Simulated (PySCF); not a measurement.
C5H6O2, SMILES C(C#C)C1OCO1.

Geometry: PBE0-D3(BJ)/def2-SVP. The structure was generated by enumeration, and PubChem lists no compound with its InChIKey, so it may never have been made. The values are those of a single conformer.

Level of theory: r2SCAN/def2-TZVP (PySCF).

Gas-phase values at a fixed geometry.

- total energy: -344.41090 hartree
- point group: Cs
- highest occupied level: -6.06 eV
- lowest empty level: 0.10 eV
- orbital gap: 6.16 eV
- dipole moment: 0.45 D
- quadrupole, principal values (traceless, Buckingham form, about the centre of nuclear charge): -9.76, 0.52, 9.24 D·Å
- mean static polarisability: 61.7 bohr³ (9.14 Å³)
- polarisability, principal values: 45.1, 62.9, 77.0 bohr³
